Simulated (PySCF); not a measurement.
Species: W(H2O)(CO)5, C5H2O6W (singlet state).
Bonds: W1–O2, W1–C5, W1–C7, W1–C9, W1–C11, W1–C13, C5–O6, C7–O8, C9–O10, C11–O12, C13–O14. Hydrogens: H3, H4 on O2.

Method: PySCF 2.14.0, PBE0-D3(BJ)/def2-SVP geometry optimisation, gas phase, def2 core potentials past Kr; density fitting, grid level 1; the optimiser is geomeTRIC in internal coordinates, started from a GFN2-xTB structure with every atom displaced at random (about 0.03 Å).

Step 1: E = -19295.8945 eV
```
atom  x, y, z in Å  |  force x, y, z in eV/Å
W1      0.0837   -0.0204   -0.2036   -0.552   0.513   0.207
O2      0.0042   -0.0255    2.2034    0.488  -0.124  -0.557
H3     -0.4487   -0.8097    2.5269   -0.163   0.084   0.163
H4     -0.4075    0.7527    2.5867   -0.208  -0.015   0.123
C5      0.0894    0.0281   -2.1816   -0.017  -0.146   1.265
O6      0.0945    0.0655   -3.3241   -0.007   0.048  -1.158
C7      2.1648   -0.0295   -0.2343    0.092   0.008   0.182
O8      3.3140   -0.0139   -0.2392   -0.526  -0.028  -0.091
C9     -2.0084    0.0177   -0.1639    0.657  -0.178  -0.189
O10    -3.1533    0.0106   -0.1836   -0.114   0.074   0.029
C11     0.0778    2.0977   -0.1861    0.291  -0.753   0.045
O12     0.0980    3.2427   -0.1978   -0.106  -0.118  -0.035
C13     0.0391   -2.1021   -0.2028    0.253  -0.495   0.182
O14     0.0329   -3.2578   -0.1567   -0.086   1.129  -0.166
```

Step 2: E = -19295.9859 eV
```
atom  x, y, z in Å  |  force x, y, z in eV/Å
W1      0.0512   -0.0037   -0.1920    0.005  -0.216   0.355
O2      0.0802   -0.0162    2.1541    0.081   0.134  -0.011
H3     -0.3688   -0.7892    2.5089   -0.094  -0.044   0.116
H4     -0.3339    0.7562    2.5606   -0.001  -0.129  -0.037
C5      0.0378    0.0246   -2.1583    0.098   0.010  -0.179
O6      0.0256    0.0533   -3.3108   -0.018  -0.015  -0.066
C7      2.1193   -0.0171   -0.1540    0.110   0.062  -0.042
O8      3.2641   -0.0033   -0.1357   -0.083  -0.042  -0.036
C9     -2.0033    0.0029   -0.2211    0.136   0.025  -0.003
O10    -3.1483   -0.0024   -0.2694   -0.175   0.005  -0.019
C11     0.0924    2.0538   -0.1710   -0.080  -0.307  -0.067
O12     0.1111    3.1973   -0.1872    0.032   0.327   0.002
C13     0.0362   -2.0766   -0.1989   -0.042   0.054   0.069
O14     0.0170   -3.2235   -0.1821    0.031   0.136  -0.082
```

Q: Estimate the geometry and energy of step 3. (The exact step hangs on the optimiser's Hessian estimate; all steps are aligned on step 2, rigid shifts and turns removed.)

A: E = -19295.9946 eV, largest force 0.200 eV/Å
```
atom  x, y, z in Å  |  force x, y, z in eV/Å
W1      0.0556   -0.0006   -0.1736    0.101  -0.099  -0.141
O2      0.0511   -0.0292    2.1787    0.036   0.011  -0.005
H3     -0.4071   -0.8003    2.5320   -0.013   0.000   0.021
H4     -0.3747    0.7374    2.5807   -0.001  -0.016  -0.030
C5      0.0713    0.0292   -2.1552   -0.073  -0.028  -0.058
O6      0.0724    0.0558   -3.3091    0.023  -0.011   0.172
C7      2.1238   -0.0243   -0.1939   -0.045   0.075   0.146
O8      3.2675   -0.0238   -0.2157    0.053  -0.034  -0.077
C9     -1.9981    0.0147   -0.1964   -0.030   0.000  -0.006
O10    -3.1445    0.0169   -0.2421   -0.030   0.006  -0.026
C11     0.0824    2.0527   -0.1815   -0.009   0.022   0.038
O12     0.0955    3.1981   -0.2132    0.010   0.088  -0.024
C13     0.0486   -2.0626   -0.1831   -0.044   0.116   0.053
O14     0.0368   -3.2078   -0.1844    0.022  -0.129  -0.064
```

The energy changes by -0.0087 eV. The first-order estimate −F·Δx gives -0.0226 eV and the mean of the old and new forces, exact on a quadratic surface, -0.0092 eV. The step makes an angle of 79° with the force vector and moves no atom by more than 0.083 Å.

What follows is the cost of the whole optimisation. The run took 8.5 min wall on one thread, AMD EPYC (x86_64), on a shared host, and the process peaked at 0.91 GiB of memory.
